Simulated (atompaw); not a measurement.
# PBE PAW (atompaw) dataset for beryllium, scalar-relativistic all-electron reference.

atompaw 4.2.0.5 was run on this input:

```
Be 4
GGA-PBE scalarrelativistic loggrid 1500 logderivrange -10 5 376
2 2 0 0 0 0
2 0 1.75
2 1 0
0 0 0
v
v
v
1
3.00 2.60 2.20 1.85
n
y
1.35
n
custom polynom2 7 10 vanderbiltortho besselshape
2 0 troulliermartins
0.40
1.00
3.00
3.00
PWSCFOUT
UPFDX 0.0125d0 UPFXMIN -7.d0 UPFZMESH 4.d0
END
```

Command:

```bash
atompaw < Be.input > Be.log
```

Output (summary file):

```
[... start of the log left out ...]
   2  1      0.0000000E+00 -2.7750298E-01

 Total energy
   Total                    :      -29.14541154773747
   Valence                  :      -29.14541154773745

 PAW parameters:
       lmax =            1
         rc =    3.0104459872666647
        irc =         1041
   rc_shape =    2.6093607344448166
    rc_vloc =    2.2136824429326598
    rc_core =    1.8512938943004518
   Vloc: Norm-conserving Troullier-Martins with l= 2;e=   0.0000E+00
   Projector type: improved polynomial pseudization + Vanderbilt ortho.
   Bessel compensation charge shape zeroed at   2.6094E+00

 Number of basis functions     4
 No.   n  nodes  l      Energy         Cp coeff         Occ
  1    1    0    0   -0.7996295E+01 -0.1832292E-05  0.2000000E+01
  2    2    1    0   -0.5516449E+00  0.7447488E+01  0.1750000E+01
  3    2    0    1   -0.2775030E+00  0.9697071E+01  0.0000000E+00
  4  999    1    1    0.1350000E+01 -0.1479367E+01  0.0000000E+00

 Eigenvalues of overlap operator (in the basis of projectors):
    1       -1.83225632E-04
    2        1.88137127E+00
    3        1.44557698E+02
    4        2.29490591E+03

The overlap operator has at least one negative eigenvalue!
It might be not positive definite...
Program is stopping.
This probably means that your projectors are too similar
or that your PAW basis is incomplete.
Advice: try to change your input parameters (f.i. : reference energies).
```

The run stopped because the overlap operator built from these waves and projectors is not positive definite.

The run took about 0.3 s on one core of a shared server CPU.
